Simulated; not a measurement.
Values are calculated unless marked as measured or tabulated.
All-electron atom: Hs in [Rn] 5f14 6d6 7s1.5 7p0.5 (fractional occupations, a model configuration).

Level of theory: Dirac Kohn-Sham, PBEsol, spin-unpolarised, spherical densities, finite nucleus; open shells fill j = l - 1/2 first; Fermi nuclear charge, rms radius 5.97 fm (estimated from 0.836 A^(1/3) + 0.57 fm) (a radial shooting solver on a logarithmic mesh with Libxc functionals).

Energy parts (hartree):
total: -42851.5203
kinetic: 58821.1954
electron-nucleus: -116514.9161
Hartree: 15485.1497
exchange-correlation: -642.9494

Orbitals (lengths in bohr, moments of r in powers of bohr):
| orbital | occ. | eigenvalue (hartree) | <r> | <r^2> |
|---|---|---|---|---|
| 1s1/2 | 2 | -6373.067 | 0.01052 | 0.0001602 |
| 2s1/2 | 2 | -1271.962 | 0.04320 | 0.002290 |
| 2p1/2 | 2 | -1237.205 | 0.03387 | 0.001498 |
| 2p3/2 | 4 | -912.8070 | 0.04655 | 0.002647 |
| 3s1/2 | 2 | -336.9949 | 0.1139 | 0.01504 |
| 3p1/2 | 2 | -320.1727 | 0.1056 | 0.01320 |
| 3p3/2 | 4 | -242.4108 | 0.1282 | 0.01917 |
| 3d3/2 | 4 | -215.9696 | 0.1095 | 0.01409 |
| 3d5/2 | 6 | -202.0708 | 0.1158 | 0.01562 |
| 4s1/2 | 2 | -93.97557 | 0.2447 | 0.06785 |
| 4p1/2 | 2 | -85.85449 | 0.2405 | 0.06610 |
| 4p3/2 | 4 | -64.03195 | 0.2823 | 0.09059 |
| 4d3/2 | 4 | -51.32474 | 0.2742 | 0.08661 |
| 4d5/2 | 6 | -47.66508 | 0.2856 | 0.09373 |
| 4f5/2 | 6 | -30.94437 | 0.2655 | 0.08152 |
| 4f7/2 | 8 | -29.88472 | 0.2709 | 0.08468 |
| 5s1/2 | 2 | -23.26607 | 0.4881 | 0.2668 |
| 5p1/2 | 2 | -19.71962 | 0.4979 | 0.2789 |
| 5p3/2 | 4 | -13.65997 | 0.5824 | 0.3809 |
| 5d3/2 | 4 | -8.48357 | 0.6225 | 0.4396 |
| 5d5/2 | 6 | -7.60919 | 0.6491 | 0.4779 |
| 6s1/2 | 2 | -3.81364 | 1.029 | 1.182 |
| 6p1/2 | 2 | -2.62201 | 1.114 | 1.391 |
| 5f5/2 | 6 | -1.64316 | 0.7941 | 0.7417 |
| 6p3/2 | 4 | -1.50462 | 1.367 | 2.102 |
| 5f7/2 | 8 | -1.47819 | 0.8150 | 0.7825 |
| 7s1/2 | 1.5 | -0.29361 | 2.780 | 8.769 |
| 6d3/2 | 4 | -0.24306 | 1.987 | 4.668 |
| 6d5/2 | 2 | -0.17298 | 2.182 | 5.695 |
| 7p1/2 | 0.5 | -0.09802 | 3.711 | 16.10 |
| 7p3/2 | 0 | -0.03659 | 5.293 | 33.37 |

The highest occupied level is 7p1/2 at -2.667 eV. The electron density at the nucleus is 2.456e+07 e/bohr^3. The density falls to 0.001 e/bohr^3 at r = 4.70 bohr.

Time and hardware: the run behind this took 0.24 s of wall time on one thread (processor not recorded).
